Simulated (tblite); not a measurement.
Compound: C5H9GeS (doublet state).
Bonds: C1–C2 (triple), C2–C3, C3–C4, C4–Ge5, Ge5–S6, S6–C7. Hydrogens: H8 on C1; H9 on C3; H10, H11 on C4; H12, H13 on Ge5; H14, H15, H16 on C7.
Bond orders are those of one Lewis drawing.

Computed with GFN2-xTB (tblite), gas phase: L-BFGS steps from a force-field or distance-geometry start until the largest atomic force falls under 0.01 eV/Å.

Step 70: E = -553.5808 eV
```
atom  x, y, z in Å  |  force x, y, z in eV/Å
C1     -2.7210   -2.2520   -0.1044    0.108   0.213  -0.039
C2     -2.3735   -1.0839   -0.0814   -0.101  -0.240   0.080
C3     -2.0203    0.2273    0.0563    0.029  -0.036   0.021
C4     -0.9447    0.6654    0.9495   -0.052   0.003   0.051
Ge5     0.6104    1.5644   -0.0102    0.043  -0.009  -0.012
S6      1.7455    0.3923   -1.5185   -0.025   0.062   0.040
C7      2.7204   -0.6917   -0.4185   -0.021   0.019   0.021
H8     -3.0119   -3.2590   -0.1694    0.029   0.071  -0.019
H9     -2.5568    0.9734   -0.5108   -0.004   0.017  -0.022
H10    -0.5685   -0.1575    1.5578   -0.001  -0.009  -0.017
H11    -1.2845    1.4658    1.6151   -0.011  -0.040  -0.022
H12     1.5676    2.0971    1.0647    0.016  -0.019  -0.092
H13     0.0824    2.7680   -0.7567    0.007   0.009  -0.026
H14     2.0957   -1.5046   -0.0640   -0.003  -0.035   0.021
H15     3.5428   -1.0841   -1.0073   -0.039   0.005  -0.026
H16     3.1088   -0.1119    0.4131    0.026  -0.011   0.041
```

Step 71: E = -553.5836 eV
```
atom  x, y, z in Å  |  force x, y, z in eV/Å
C1     -2.6920   -2.2528   -0.1187    0.078   0.194  -0.029
C2     -2.3647   -1.0796   -0.0787   -0.098  -0.239   0.053
C3     -2.0292    0.2357    0.0642    0.020  -0.043   0.040
C4     -0.9519    0.6784    0.9528   -0.030  -0.012   0.022
Ge5     0.6089    1.5679   -0.0146   -0.017  -0.023   0.002
S6      1.7291    0.3780   -1.5161    0.014   0.033   0.027
C7      2.7153   -0.6971   -0.4163   -0.015  -0.016   0.034
H8     -2.9820   -3.2601   -0.1863    0.044   0.075  -0.018
H9     -2.5897    0.9747   -0.4885    0.015   0.037  -0.019
H10    -0.5727   -0.1475    1.5555    0.011   0.000  -0.010
H11    -1.2884    1.4754    1.6229   -0.015  -0.022  -0.028
H12     1.5748    2.0863    1.0555    0.032   0.003  -0.071
H13     0.0937    2.7743   -0.7675    0.013  -0.002  -0.012
H14     2.1003   -1.5161   -0.0602   -0.041  -0.027   0.034
H15     3.5373   -1.0911   -1.0046   -0.028   0.043  -0.043
H16     3.1034   -0.1173    0.4159    0.018  -0.002   0.017
```

Step 72: E = -553.5855 eV
```
atom  x, y, z in Å  |  force x, y, z in eV/Å
C1     -2.6751   -2.2526   -0.1273    0.045   0.129  -0.021
C2     -2.3645   -1.0764   -0.0722   -0.066  -0.183   0.019
C3     -2.0358    0.2408    0.0702    0.010  -0.037   0.050
C4     -0.9574    0.6848    0.9562   -0.007  -0.016  -0.002
Ge5     0.6083    1.5682   -0.0179   -0.071  -0.028   0.022
S6      1.7221    0.3722   -1.5146    0.036   0.005   0.008
C7      2.7120   -0.6993   -0.4145   -0.005  -0.041   0.038
H8     -2.9600   -3.2611   -0.1990    0.045   0.073  -0.013
H9     -2.6056    0.9765   -0.4776    0.023   0.040  -0.012
H10    -0.5782   -0.1432    1.5565    0.020   0.013  -0.006
H11    -1.2905    1.4819    1.6270   -0.015  -0.012  -0.026
H12     1.5814    2.0796    1.0457    0.042   0.018  -0.047
H13     0.0996    2.7762   -0.7738    0.014  -0.009  -0.004
H14     2.1023   -1.5222   -0.0588   -0.067  -0.019   0.043
H15     3.5328   -1.0951   -1.0035   -0.013   0.064  -0.051
H16     3.1009   -0.1212    0.4189    0.010   0.002   0.000
```

Task: Estimate the geometry and energy of step 73. (The exact step hangs on the optimiser's Hessian estimate; all steps are aligned on step 72, rigid shifts and turns removed.)

Result: E = -553.5873 eV, largest force 0.112 eV/Å
```
atom  x, y, z in Å  |  force x, y, z in eV/Å
C1     -2.6552   -2.2531   -0.1374    0.023   0.087  -0.012
C2     -2.3654   -1.0733   -0.0653   -0.024  -0.069  -0.013
C3     -2.0454    0.2472    0.0794   -0.049  -0.023   0.014
C4     -0.9644    0.6921    0.9609    0.007  -0.016  -0.023
Ge5     0.6071    1.5660   -0.0216   -0.101  -0.032   0.035
S6      1.7155    0.3639   -1.5146    0.045  -0.020   0.005
C7      2.7079   -0.7039   -0.4122   -0.002  -0.052   0.032
H8     -2.9278   -3.2639   -0.2167    0.037   0.059  -0.008
H9     -2.6252    0.9839   -0.4623    0.071  -0.033   0.035
H10    -0.5859   -0.1364    1.5608    0.028   0.023   0.000
H11    -1.2931    1.4925    1.6289   -0.012  -0.005  -0.018
H12     1.5900    2.0719    1.0336    0.043   0.026  -0.027
H13     0.1068    2.7763   -0.7801    0.010  -0.012  -0.001
H14     2.1026   -1.5306   -0.0566   -0.076  -0.001   0.045
H15     3.5282   -1.0986   -1.0026   -0.001   0.071  -0.047
H16     3.0966   -0.1251    0.4214    0.002  -0.003  -0.016
```

The energy changes by -0.0018 eV. The first-order estimate −F·Δx gives -0.0026 eV and the mean of the old and new forces, exact on a quadratic surface, -0.0018 eV. The step makes an angle of 83° with the force vector and moves no atom by more than 0.037 Å.

What follows is the cost of the whole relaxation. Time: 1.5 s of wall time. Hardware: Arm Neoverse V1, one thread, shared host with 32 logical CPUs at a one-minute load of 64.
